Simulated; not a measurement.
Reactions of CH$_{9}$NOSi$_{2}$ (`N[SiH2]OC[SiH3]`).

Program: an electronic-structure code. Geometries: PBE0-D4/def2-TZVP. ΔE: electronic, gas phase. CCSD(T)/CBS is the MP2 limit (def2-TZVPP, def2-QZVPP) plus CCSD(T) − MP2 in def2-TZVPP, frozen cores. This one scheme is used for every species. DFT in def2-TZVPP. Elements past krypton have def2 core potentials. For As, Mg, Sb outer-core shells are correlated without core-valence functions, which leaves a few kJ/mol of doubt a bond. Scalar relativity is left out up to krypton. Each species was taken in one conformer, which may not be the lowest.

```csv
reaction,CCSD(T)/CBS(def2) (kJ/mol)
`N[SiH2]OC[SiH3]` + `N[Si](N)(O)O` → `N[Si](N)(O)O[SiH3]` + `CO[SiH2]N`,-126
`N[SiH2]OC[SiH3]` + `BC[SiH2]S` → `BC[SiH2]S[SiH3]` + `CO[SiH2]N`,-83
`N[SiH2]OC[SiH3]` + H₂O → `N[SiH2]OCO` + SiH₄,33
`N[SiH2]OC[SiH3]` + `BC1=C[SiH2]O1` → `B[SiH2]OC[SiH3]` + `NC1=C[SiH2]O1`,?
`N[SiH2]OC[SiH3]` + `[OH][Mg][SH]` → `[SiH3][O][Mg][SH]` + `CO[SiH2]N`,-142
`N[SiH2]OC[SiH3]` + `[CH3][Sb]([NH2])[OH]` → `[CH3][Sb]([NH2])[SiH3]` + `N[SiH2]OCO`,38
`N[SiH2]OC[SiH3]` + `C[AsH]C` → `C[As](C)[SiH3]` + `CO[SiH2]N`,?
`N[SiH2]OC[SiH3]` + `[BH2][AlH][OH]` → `[BH2][AlH][O][SiH3]` + `CO[SiH2]N`,-127
```

Question: Fill in the missing values. (Estimate.)

Answer: The calculation gave: `N[SiH2]OC[SiH3]` + `BC1=C[SiH2]O1` → `B[SiH2]OC[SiH3]` + `NC1=C[SiH2]O1`: +123.6 kJ/mol; `N[SiH2]OC[SiH3]` + `C[AsH]C` → `C[As](C)[SiH3]` + `CO[SiH2]N`: -47.5 kJ/mol.

Largest T1 diagnostic: 0.014, for `BC1=C[SiH2]O1`.

Wall-clock times of runs on species here (3 to 14 atoms): PBE0-D4/def2-TZVPP single point (20 runs), 0.2 to 6 s each on 2 to 4 threads, plus one NVIDIA H100 GPU for one of the runs; CCSD(T)/def2-TZVPP single point (20 runs), 0.3 s to 17 min each on 2 to 4 threads, plus one NVIDIA H100 GPU for 2 of the runs. They ran on various AMD EPYC and Arm Neoverse processors (where recorded). Some hosts and some GPUs were shared with other jobs. The program was a development build.
